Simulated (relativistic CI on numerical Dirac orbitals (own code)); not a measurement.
## Hs XLI: sensitivity of the levels to the model

Base calculation: Dirac-Coulomb-Breit CI, KLI orbitals optimised for each configuration, a model potential for QED, unscaled Slater integrals.

Configuration list (outside the closed core [Kr] 4d10 4f14): 5s²5p⁶, 5s²5p⁵5d, 5s²5p⁵5f, 5s5p⁶5d, 5s²5p⁵5g, 5s5p⁶5f, 5s²5p⁵6s, 5s5p⁶5g, 5p⁶5d², 5p⁵5d³, 5p⁵5d²5f, 5p⁵5d²5g, 5p⁵5d²6s. Double excitations out of closed p, d and f shells are left out; levels of such configurations are missing from the list, as are those of other unlisted configurations, and high levels can miss mixing partners.

Variants: (1) configuration mixing switched off. Shifts of the energy above 5s²5p⁶ ¹S0, in eV, for the lowest level and the first level of each name with at least 55 % of one term (blank where a level changes its place among those of its configuration and J or its character, or is not in the variant):

```csv
Level,Base,Δ(1)
5s²5p⁶ ¹S0,0.000,0.000
5s²5p⁵5d ³P°0,147.783,-0.020
5s²5p⁵5d ³P°1,152.515,-0.021
5s²5p⁵5d ³F°3,154.268,+0.160
5s²5p⁵5d ³F°4,184.884,+0.270
5s²5p⁵5d ³D°3,191.485,+0.001
5s²5p⁵5d ¹P°1,207.300,+0.015
5s²5p⁵5d ³F°2,353.967,+0.391
5s²5p⁵5f ³D1,380.259,+1.842
5s²5p⁵5f ³D2,384.948,+1.122
5s²5p⁵5f ³G4,386.243,+0.126
5s²5p⁵5f ³G5,392.961,+0.175
5s²5p⁵5f ³F4,398.640,+0.025
5s²5p⁵5f ¹D2,401.748,+0.281
```

At this charge energies of transitions that change n are usually good to better than 1 %, and those within a shell (Δn = 0) to a few per cent.

Ionisation energy from the two ground configurations alone: base 1576.12 eV.

LS names give the leading component of a level, which can be under half, so a name can repeat, a term be missing and a line seem to break the LS rules.

Cost: of two timed runs behind this, the shorter took 2.2 s of wall time and the longer 2.3 s, on one thread of Arm Neoverse N1. The hosts were shared, so the times are rough.
